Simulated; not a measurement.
Question: All-electron atom: Po+ in [Hg] 6p3 (the NIST ground configuration). Calculated with a radial shooting solver on a logarithmic mesh with Libxc functionals: scalar-relativistic Kohn-Sham, BLYP, spin-polarised, spherical densities, finite nucleus; open shells are filled with parallel spins first (spin-orbit coupling, left out, can overturn this in heavy ions); Fermi nuclear charge, rms radius 5.5628 fm. Some entries of the table are withheld. Estimate them.

orbital  occ.  eigenvalue (hartree)  <r> (bohr)
1s up       1             -3426.041     0.01554
1s down     1             -3426.039     0.01554
2s up       1             -618.6555     0.06539
2s down     1             -618.6548     0.06539
2p up       3             -528.0106     0.05967
2p down     3             -528.0093     0.05967
3s up       1             -150.3742      0.1687
3s down     1             -150.3730      0.1687
3p up       3             -124.5550      0.1711
3p down     3             -124.5537      0.1711
3d up       5             -98.95807      0.1551
3d down     5             -98.95690      0.1551
4s up       1             -35.19205      0.3702
4s down     1             -35.19010      0.3702
4p up       3             -26.73031      0.3954
4p down     3             -26.72825      0.3954
4d up       5             -17.16482      0.4143
4d down     5             -17.16251      0.4143
4f up       7              -6.66369      0.4291
4f down     7              -6.66109      0.4290
5s up       1              -6.61597      0.8091
5s down     1              -6.61043      0.8092
5p up       3                   (1)         (2)
5p down     3                   (3)         (4)
5d up       5              -1.52499       1.177
5d down     5              -1.51244       1.169
6s up       1              -0.93230         (5)
6s down     1              -0.87858         (6)
6p up       3              -0.49464       2.611
6p down     0              -0.43645       2.663

Answer: 
(1) 5p up eigenvalue (hartree): -4.20427
(2) 5p up <r> (bohr): 0.9208
(3) 5p down eigenvalue (hartree): -4.19878
(4) 5p down <r> (bohr): 0.9202
(5) 6s up <r> (bohr): 2.023
(6) 6s down <r> (bohr): 2.010

Run time: the run behind this needed 0.28 s on one thread (processor not recorded).
